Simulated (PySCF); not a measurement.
Isomers of C5H7Cl2FSi, mass 183.968 u with the commonest isotopes. The calculation used PBE0/pcSseg-1 in PySCF (dipole) on a GFN2-xTB geometry, gas phase. One conformer each, none proved a minimum here; rigid rotors.

**Question.** Order these by rotational constant B, smallest first.
A. `[CH3:1][C:2]#[C:3][Si@@H:4]([CH2:5][Cl:6])[C@H:7]([F:8])[Cl:9]` with C3–Si4–C5–Cl6 -65°, C3–Si4–C7–F8 -173°
B. `[F:1][CH2:2][Si@H:3]([Cl:4])[C:5]1=[C:6]([Cl:7])[CH2:8][CH2:9]1` with F1–C2–Si3–Cl4 178°, C2–Si3–C5–C6 -96°
C. `[CH:1]#[C:2][SiH2:3][C@@H:4]([CH2:5][F:6])[CH:7]([Cl:8])[Cl:9]` with C2–Si3–C4–C5 -164°, Si3–C4–C5–F6 -45°, Si3–C4–C7–Cl8 -57°

**Answer.** B (626.0 MHz), A (642.5 MHz), C (796.9 MHz).

**Question.** Order these by radius of gyration √(Σ m r²/M), largest first.
A. `[CH:1]#[C:2][SiH2:3][C@@H:4]([CH2:5][F:6])[CH:7]([Cl:8])[Cl:9]` with C2–Si3–C4–C5 -164°, Si3–C4–C5–F6 -45°, Si3–C4–C7–Cl8 -57°
B. `[F:1][CH2:2][Si@H:3]([Cl:4])[C:5]1=[C:6]([Cl:7])[CH2:8][CH2:9]1` with F1–C2–Si3–Cl4 178°, C2–Si3–C5–C6 -96°
C. `[CH3:1][C:2]#[C:3][Si@@H:4]([CH2:5][Cl:6])[C@H:7]([F:8])[Cl:9]` with C3–Si4–C5–Cl6 -65°, C3–Si4–C7–F8 -173°

**Answer.** C (2.673 Å), B (2.465 Å), A (2.338 Å).

**Question.** Order these by dipole moment, largest first.
A. `[F:1][CH2:2][Si@H:3]([Cl:4])[C:5]1=[C:6]([Cl:7])[CH2:8][CH2:9]1` with F1–C2–Si3–Cl4 178°, C2–Si3–C5–C6 -96°
B. `[CH3:1][C:2]#[C:3][Si@@H:4]([CH2:5][Cl:6])[C@H:7]([F:8])[Cl:9]` with C3–Si4–C5–Cl6 -65°, C3–Si4–C7–F8 -173°
C. `[CH:1]#[C:2][SiH2:3][C@@H:4]([CH2:5][F:6])[CH:7]([Cl:8])[Cl:9]` with C2–Si3–C4–C5 -164°, Si3–C4–C5–F6 -45°, Si3–C4–C7–Cl8 -57°

**Answer.** B (2.94 D), A (1.80 D), C (1.66 D).

| SMILES | point group | Ia (u·Å²) | Ib (u·Å²) | Ic (u·Å²) | κ | μa (D) | μb (D) | μc (D) |
| --- | --- | --- | --- | --- | --- | --- | --- | --- |
| C#C[SiH2][C@@H](CF)C(Cl)Cl | C1 | 486.33 | 634.21 | 890.26 | -0.03 | 0.99 | 0.86 | 1.01 |
| FC[Si@H](Cl)C1=C(Cl)CC1 | C1 | 422.99 | 807.38 | 1004.64 | -0.64 | 0.00 | 1.44 | 1.07 |
| CC#C[Si@@H](CCl)[C@H](F)Cl | C1 | 559.98 | 786.56 | 1281.67 | -0.02 | 0.67 | 2.32 | 1.67 |

Time and hardware: 3 timed runs behind this (PBE0/pcSseg-1 NMR shielding; inputs of 16 atoms) took 41 s to 2.1 min of wall time each, on one thread of Arm Neoverse V1 or Intel Xeon at 2.5 GHz. The hosts were shared with other jobs, which can slow a run.
